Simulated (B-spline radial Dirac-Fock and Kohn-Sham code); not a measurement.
**Energy-loss ionisation edge M3 (3p3/2) of Cf**

System: neutral californium, configuration [Rn] 5f10 7s2. Calculated with a radial finite-basis atomic code, using the first Born approximation with generalised oscillator strengths from a Dirac-Hartree-Slater potential (longitudinal and transverse terms; continuum final states only, so no white lines or fine structure). The edge is taken at 5116.0 eV (tabulated value).

Input of the calculation (task.json; shells as n, l, electrons):

```json
{"items": [{
  "Z": 98,
  "q": 0,
  "cfg": [[1, 0, 2], [2, 0, 2], [2, 1, 6], [3, 0, 2], [3, 1, 6], [3, 2, 10], [4, 0, 2], [4, 1, 6], [4, 2, 10], [4, 3, 14], [5, 0, 2], [5, 1, 6], [5, 2, 10], [5, 3, 10], [6, 0, 2], [6, 1, 6], [7, 0, 2]],
  "A": 251,
  "rrms": 5.8435,
  "do": "eels",
  "beams": [[60, 20], [60, 50], [80, 20], [80, 50], [100, 100], [120, 20], [120, 50], [200, 5], [200, 10], [200, 20], [200, 100], [300, 10], [300, 50], [300, 100]],
  "edges": {"M3": 5116.0}
}]}
```

Launch: `python xray2_run.py task.json out`

Partial cross sections σ(β, Δ) in barn, integrated over a window Δ above the edge and up to the collection semi-angle β, for parallel illumination:

```
E₀ (kV)  β (mrad)  Δ = 25 eV  Δ = 50 eV  Δ = 100 eV  Δ = 200 eV  Δ = 300 eV
     60        20      0.613       1.19        2.31        4.40        6.32
     60        50       2.78       5.45        10.6        20.4        29.4
     80        20      0.812       1.57        3.04        5.80        8.33
     80        50       3.21       6.28        12.2        23.5        34.0
    100       100       6.13       12.3        24.5        47.8        69.5
    120        20       1.16       2.24        4.32        8.25        11.9
    120        50       3.64       7.13        13.9        26.8        38.9
    200         5      0.165      0.317       0.609        1.16        1.66
    200        10      0.600       1.15        2.22        4.22        6.07
    200        20       1.69       3.25        6.29        12.1        17.4
    200       100       5.56       11.3        22.7        44.5        65.1
    300        10      0.934       1.79        3.45        6.59        9.49
    300        50       4.09       8.12        16.0        31.1        45.2
    300       100          ?          ?           ?           ?           ?
```

**Question.** Give the row for 300 kV and 100 mrad.

**Answer.** 5.22 b for 25 eV, 10.7 b for 50 eV, 21.5 b for 100 eV, 42.3 b for 200 eV, 62.0 b for 300 eV.
